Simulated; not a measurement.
Reactions of C6H14S (`CC(C)C(C)(C)S`).

Computed with an electronic-structure code on PBE0-D4/def2-TZVP structures; ΔE is electronic, products minus reactants. CCSD(T)/CBS adds triple-zeta CCSD(T) − MP2 to the extrapolated MP2 energy (def2 sets, frozen cores). This one scheme is used for every species. Functionals use def2-TZVPP. Triplets are unrestricted, without spin–orbit coupling. Elements past krypton have def2 core potentials. For Ta outer-core shells are correlated without core-valence functions, which leaves a few kJ/mol of doubt a bond. Each species was taken in one conformer, which may not be the lowest.

```
                                                                            reaction  B2PLYP (kJ/mol)
                                           `CC(C)C(C)(C)S` + H₂ → `CCC(C)(C)S` + CH₄              -82
`CC(C)C(C)(C)S` + `[O]=[Ta]([OH])([F])[F]` → `C[O][Ta](=[O])([F])[F]` + `CCC(C)(C)S`               31
                                           `CC(C)C(C)(C)S` + H₂ → `CC(C)S` + propane              -74
                         `CC(C)C(C)(C)S` + acetaldehyde → `CC(=O)C(C)(C)C(C)C` + H₂S              -26
                                                         `CC(C)C(C)(C)S` → `CCCCCSC`                8
                               `CC(C)C(C)(C)S` + `NB(N)O` → `CC(C)OB(N)N` + `CC(C)S`               18
                     `CC(C)C(C)(C)S` + `N[SiH](S)Cl` → `CN[SiH](S)Cl` + `CCC(C)(C)S`               29
                                       `CC(C)C(C)(C)S` + H–F → `CC(C)(F)S` + propane               11
                                  `CC(C)C(C)(C)S` → `[CH2]` (triplet) + `CC(C)C(C)S`              423
                                           `CC(C)C(C)(C)S` + H₂ → `CC(C)C(C)S` + CH₄              -76
```

(1) Give the CCSD(T)/CBS values in the same order. (Best estimate.)

Largest T1 diagnostic: 0.020, for `[O]=[Ta]([OH])([F])[F]`.

Results:

(1) The calculation gave: -69, 43, -51, -31, 20, 34, 36, 39, 441, -62 kJ/mol.

Wall-clock times of runs on species here (2 to 25 atoms): PBE0-D4/def2-TZVPP single point (20 runs), 0.05 to 11 s each on 2 to 4 threads, plus one NVIDIA H100 GPU for 6 of the runs; CCSD(T)/def2-TZVPP single point (20 runs), 0.1 s to 8.6 min each on 2 to 4 threads, plus one NVIDIA H100 GPU for 6 of the runs. They ran on various AMD EPYC and Arm Neoverse processors (where recorded). Some hosts and some GPUs were shared, and the program was a development build.
